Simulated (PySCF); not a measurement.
Species: C2H12Si4.
SMILES with atom numbers: `[CH3:1][C@H:2]1[SiH2:3][Si@H:4]([SiH3:5])[SiH2:6]1` (hydrogens: H7, H8, H9 on C1; H10 on C2; H11, H12 on Si3; H13 on Si4; H14, H15, H16 on Si5; H17, H18 on Si6)

Computed, not measured: TDDFT wB97X-D/def2-SVPD, vertical, gas phase, core orbitals frozen in the response in PySCF. Geometry: GFN2-xTB; no solvent, vibrations or thermal averaging.

Computed states:

```json
{"state": "S1", "E (eV)": "5.46", "f": "0.0069"}
{"state": "S2", "E (eV)": "5.63", "f": "0.042"}
{"state": "S3", "E (eV)": "5.99", "f": "0.015"}
{"state": "S4", "E (eV)": "6.11", "f": "0.020"}
{"state": "S5", "E (eV)": "6.24", "f": "0.0006"}
{"state": "S6", "E (eV)": "6.29", "f": "0.032"}
{"state": "S7", "E (eV)": "6.58", "f": "0.153"}
{"state": "S8", "E (eV)": "6.67", "f": "0.182"}
```

Each state is given a Gaussian of 0.3 eV full width at half maximum, with ε(max) = 2.175×10⁸ f / Δν̃ (Δν̃ the width in cm⁻¹). The cross-section is σ = 3.8235×10⁻²¹ ε cm², given in Mb (10⁻¹⁸ cm²). The width is an assumption, not a result. The curve ends short of the highest state used, and states not computed would add to its high-energy end.

(1) What does the envelope look like, and where are its maxima?

(2) On this curve, what absorbance would a 10⁻⁵ mol/L sample give at 222 nm over a 1 cm path?

(3) Coming from long wavelengths, where does ε first pass 100 L mol⁻¹ cm⁻¹?

Results:

(1) 
```json
{"E (eV)": "5.01", "σ (Mb)": "0.00"}
{"E (eV)": "5.04", "σ (Mb)": "0.01"}
{"E (eV)": "5.07", "σ (Mb)": "0.02"}
{"E (eV)": "5.10", "σ (Mb)": "0.04"}
{"E (eV)": "5.13", "σ (Mb)": "0.09"}
{"E (eV)": "5.16", "σ (Mb)": "0.16"}
{"E (eV)": "5.19", "σ (Mb)": "0.28"}
{"E (eV)": "5.22", "σ (Mb)": "0.48"}
{"E (eV)": "5.25", "σ (Mb)": "0.77"}
{"E (eV)": "5.28", "σ (Mb)": "1.21"}
{"E (eV)": "5.31", "σ (Mb)": "1.82"}
{"E (eV)": "5.34", "σ (Mb)": "2.65"}
{"E (eV)": "5.37", "σ (Mb)": "3.73"}
{"E (eV)": "5.40", "σ (Mb)": "5.08"}
{"E (eV)": "5.44", "σ (Mb)": "7.30"}
{"E (eV)": "5.47", "σ (Mb)": "9.20"}
{"E (eV)": "5.50", "σ (Mb)": "11.15"}
{"E (eV)": "5.53", "σ (Mb)": "12.99"}
{"E (eV)": "5.56", "σ (Mb)": "14.49"}
{"E (eV)": "5.59", "σ (Mb)": "15.46"}
{"E (eV)": "5.62", "σ (Mb)": "15.75"}
{"E (eV)": "5.65", "σ (Mb)": "15.31"}
{"E (eV)": "5.68", "σ (Mb)": "14.22"}
{"E (eV)": "5.71", "σ (Mb)": "12.67"}
{"E (eV)": "5.74", "σ (Mb)": "10.93"}
{"E (eV)": "5.77", "σ (Mb)": "9.28"}
{"E (eV)": "5.80", "σ (Mb)": "7.96"}
{"E (eV)": "5.83", "σ (Mb)": "7.14"}
{"E (eV)": "5.86", "σ (Mb)": "6.89"}
{"E (eV)": "5.89", "σ (Mb)": "7.17"}
{"E (eV)": "5.92", "σ (Mb)": "7.90"}
{"E (eV)": "5.95", "σ (Mb)": "8.92"}
{"E (eV)": "5.98", "σ (Mb)": "10.07"}
{"E (eV)": "6.01", "σ (Mb)": "11.23"}
{"E (eV)": "6.04", "σ (Mb)": "12.30"}
{"E (eV)": "6.07", "σ (Mb)": "13.23"}
```

Maxima: 221 nm (5.62 eV), ε about 4100, made up of S2 (92%) (ε in L mol⁻¹ cm⁻¹; maxima over ε = 5, shares over 10%). At its high-energy end, 6.07 eV, the curve is still rising (ε about 3500, from S3, S4 and S6).

(2) 222 nm is 5.585 eV, where ε is about 4000 L mol⁻¹ cm⁻¹, so A = ε c l ≈ 0.04 (Beer–Lambert, with the gas-phase spectrum and the assumed width).

(3) At about 238 nm (5.21 eV), 0.25 eV below S1.

Hardware: an Intel Xeon at 2.50 GHz with one thread, on a shared host. Cost: 1.8 min of wall time, 1.0 GiB resident at most.
